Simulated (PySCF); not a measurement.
A species of formula C2H5GeN has this rotational fingerprint, computed with PySCF 2.14.0, PBE0-D3(BJ)/def2-SVP geometry optimisation, gas phase:

| Item | Value |
| --- | --- |
| Rotational constants | A = 10519, B = 2952, C = 2411 MHz |
| Dipole components | \|μa\| = 4.13 D, \|μb\| = 0.19 D, \|μc\| = 0.00 D |
| Inertial defect | -9.66 u·Å² |
| κ | -0.87 |

Question: Which structure is it? (One computed conformer of each.)
A. `[CH:1]#[C:2][GeH2:3][NH2:4]` with C2–Ge3–N4–H -62° and 62°
B. `[CH3][GeH2][C]#N`

Answer: B. It is [CH3][GeH2][C]#N, an asymmetric top, point group Cs. The candidates at the same level (rigid rotor, commonest isotopes):

```json
{"SMILES": "C#[C][GeH2][NH2]", "A (MHz)": "11942", "B (MHz)": "2877", "C (MHz)": "2422", "μa (D)": "0.61", "μb (D)": "1.09", "μc (D)": "0.00", "Δ (u·Å²)": "-9.28", "point group": "Cs", "rotor": "near-prolate asymmetric top"}
{"SMILES": "[CH3][GeH2][C]#N", "A (MHz)": "10519", "B (MHz)": "2952", "C (MHz)": "2411", "μa (D)": "4.13", "μb (D)": "0.19", "μc (D)": "0.00", "Δ (u·Å²)": "-9.66", "point group": "Cs", "rotor": "asymmetric top"}
```

`C#[C][GeH2][NH2]` has A 14 % too high. In the right answer the mirror of this Cs structure is the ab plane, so μc vanishes by symmetry. No structure here is proved a minimum.

Of two timed runs behind this (PBE0-D3(BJ)/def2-SVP geometry optimisation; inputs of 9 atoms), the shorter took 23 s of wall time and the longer 52 s, on one thread of Arm Neoverse N1 or Arm Neoverse V1. The hosts were shared with other jobs.
